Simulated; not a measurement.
Ionisation ladder of samarium, from Sm to Sm21+. Each ion is in the ground configuration listed by NIST, and IE = E(next ion) - E(this ion). Method: scalar-relativistic Kohn-Sham, r2SCAN, spin-polarised, spherical densities, finite nucleus; open shells are filled with parallel spins first (spin-orbit coupling, left out, can overturn this in heavy ions); meta-GGA in the generalised Kohn-Sham scheme; Fermi nuclear charge, rms radius 5.0819 fm; computed with a radial shooting solver on a logarithmic mesh with Libxc functionals.

species,configuration,E (hartree),"IE, Delta-SCF (eV)",-e(HOMO) (eV),HOMO,<r> HOMO (bohr),"IE, NIST (eV)",kind,error (eV)
Sm,[Xe] 4f6 6s2,-10427.9245,5.232,3.442,6s down,4.56,5.644,exp.,-0.412
Sm+,[Xe] 4f6 6s1,-10427.7322,11.126,8.916,6s up,3.89,11.08,semi-emp.,+0.048
Sm2+,[Xe] 4f6,-10427.3234,25.283,17.011,4f up,0.967,23.6,semi-emp.,+1.733
Sm3+,[Xe] 4f5,-10426.3942,43.485,33.938,4f up,0.891,41.6,semi-emp.,+1.845
Sm4+,[Xe] 4f4,-10424.7962,63.899,53.310,4f up,0.838,62.7,semi-emp.,+1.199
Sm5+,[Xe] 4f3,-10422.4479,92.066,74.709,4f up,0.797,87,theory,+5.066
Sm6+,[Kr] 4d10 4f4 5s2 5p4,-10419.0646,97.875,86.300,4f up,0.814,103,theory,-5.125
Sm7+,[Kr] 4d10 4f4 5s2 5p3,-10415.4677,119.38,103.77,4f up,0.803,118,theory,+1.4
Sm8+,[Kr] 4d10 4f4 5s2 5p2,-10411.0805,134.28,121.60,4f up,0.790,141,theory,-6.7
Sm9+,[Kr] 4d10 4f4 5s2 5p1,-10406.1458,149.12,139.97,4f up,0.776,158,theory,-8.9
Sm10+,[Kr] 4d10 4f4 5s2,-10400.6658,172.13,158.81,4f up,0.763,179,theory,-6.9
Sm11+,[Kr] 4d10 4f3 5s2,-10394.3403,199.66,185.63,4f up,0.735,208,theory,-8.3
Sm12+,[Kr] 4d10 4f2 5s2,-10387.0029,228.56,213.87,4f up,0.710,237,theory,-8.4
Sm13+,[Kr] 4d10 4f1 5s2,-10378.6035,254.57,243.41,4f up,0.688,257,theory,-2.4
Sm14+,[Kr] 4d10 4f1 5s1,-10369.2482,275.94,266.76,4f up,0.681,276,theory,-0.1
Sm15+,[Kr] 4d10 4f1,-10359.1076,305.61,289.66,4f up,0.671,306.5,semi-emp.,-0.9
Sm16+,[Kr] 4d10,-10347.8765,477.55,460.79,4d,0.621,474,theory,+3.5
Sm17+,[Kr] 4d9,-10330.3270,511.77,494.78,4d down,0.614,506,theory,+5.8
Sm18+,[Kr] 4d8,-10311.5199,546.44,529.25,4d down,0.606,543,theory,+3.4
Sm19+,[Kr] 4d7,-10291.4386,581.49,564.13,4d down,0.599,581,theory,+0.5
Sm20+,[Kr] 4d6,-10270.0691,616.86,599.37,4d down,0.592,617,theory,-0.1
Sm21+,[Kr] 4d5,-10247.3997,666.42,648.00,4d up,0.584,658,theory,+8.4

Reference values: NIST Atomic Spectra Database (exp. = measured, semi-emp. = semi-empirical, theory = theoretical value adopted there). Errors are taken from the NIST values before rounding. The ionisation energy per charge of the ion left behind rises most, in proportion, at Sm2+ ([Xe] 4f6), from 5.563 to 8.428 eV. Against the entries that are not theoretical the mean signed error is +1.1 % and the largest +7.4 %. Open shells are spherical and high-spin; term and fine-structure splittings are not resolved. Spin-orbit splitting is averaged out at the scalar-relativistic level.

Timing: 23 timed runs behind this needed 0.16 to 2.1 s of wall time each (median 0.2 s), on one thread (processor not recorded).
